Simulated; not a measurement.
fac-W(N2)3(CO)3 (WC₃N₆O₃). Total charge 0; singlet. Geometry PBE-D4/def2-SVP, basis def2-TZVP.

```tsv
run	HOMO (eV)	LUMO (eV)
A	-7.68	-1.18
B	-6.22	-3.09
C	-6.11	-3.17
D	-6.79	-2.24
```

In the def2 sets W takes a core potential; there is no spin–orbit coupling. Single mean-field runs in def2-TZVP are fitted with def2-universal-jkfit.

Task: The runs used CAM-B3LYP, PBE, PBE0, r2SCAN. Estimate which is which.

Result: A CAM-B3LYP (range-separated); B r2SCAN (0 % exact exchange); C PBE (0 % exact exchange); D PBE0 (25 % exact exchange). Exact exchange lowers occupied and raises empty levels; among semilocal functionals meta-GGAs tend to open the gap a little, and such runs are hard to tell apart. The gap grows from 2.94 eV (PBE) to 6.51 eV (CAM-B3LYP).

Time and hardware: 4 timed runs behind this (inputs of 13 atoms) took 3.3 to 4.7 s of wall time each, on one NVIDIA H100 GPU, with 2 threads of AMD EPYC 7R13. The hosts and some GPUs were shared, and the program was a development build.
